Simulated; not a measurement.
Isolated molecules relaxed with PBE0-D4/def2-TZVP; ΔE leaves out vibrations. CCSD(T)/CBS is the MP2 limit (def2-TZVPP, def2-QZVPP) plus CCSD(T) − MP2 in def2-TZVPP, frozen cores. This one scheme is used for every species. Functionals use def2-TZVPP. B3LYP here is the variant with VWN-RPA as its local correlation; programs differ in this. One conformer a species, not always the lowest.

Reaction (substitution at a C–N bond): `OBNCO` + `S[SiH2]S` → `OCS[SiH2]S` + `NBO`

```tsv
level	ΔE (kJ/mol)	difference from CCSD(T)/CBS
PBE0-D4	-17.0	-2.8
ωB97X-V	-10.7	3.5
ωB97M-V	-13.4	0.8
B2PLYP	-10.7	3.5
r2SCAN	-17.2	-3.0
PBE0	-12.7	1.5
B3LYP	-8.8	5.4
HF/def2-TZVPP	6.5	20.7
SCS-MP2/def2-TZVPP	-9.3	4.9
CCSD/def2-TZVPP	-4.8	9.4
CCSD(T)/def2-TZVPP	-9.2	5.0
MP2/def2-QZVPP	-17.3	-3.1
SCS-MP2/def2-QZVPP	-12.1	2.1
HF/CBS(def2)	6.5	20.7
MP2/CBS(def2)	-19.4	-5.2
CCSD/CBS(def2)	-9.9	4.3
CCSD(T)/CBS	-14.2	0
```

Largest T1 diagnostic among the species: 0.012.

The D4 term adds −8.0 kJ/mol with B3LYP and −4.3 kJ/mol with PBE0; it sums over pairs of atoms, weighted by their polarisabilities, and B3LYP, whose exchange is more repulsive, gets the larger term. In def2-TZVPP, CCSD(T) changes the Hartree–Fock value by −15.7 kJ/mol (the triples alone add −4.3 kJ/mol) and MP2 changes it by −20.9 kJ/mol. From PBE to PBE0 (25 % exact exchange), in def2-TZVPP and without D4, ΔE moves by +4.6 kJ/mol.

CCSD(T)/CBS has its own doubt, a few kJ/mol and more with outer-core shells, so smaller differences from it don't rank the levels.

Wall-clock times of runs on species here (7 to 11 atoms): PBE0-D4/def2-TZVPP single point (4 runs), 1.8 to 3.3 s each on 2 to 4 threads; PBE0-D4/def2-TZVP vibrational analysis (2 runs), 62 to 75 s each on 2 threads. They ran on AMD EPYC 7R13 or Intel Xeon Platinum 8488C (where recorded). Some hosts were shared, so the times are rough. The program was a development build.
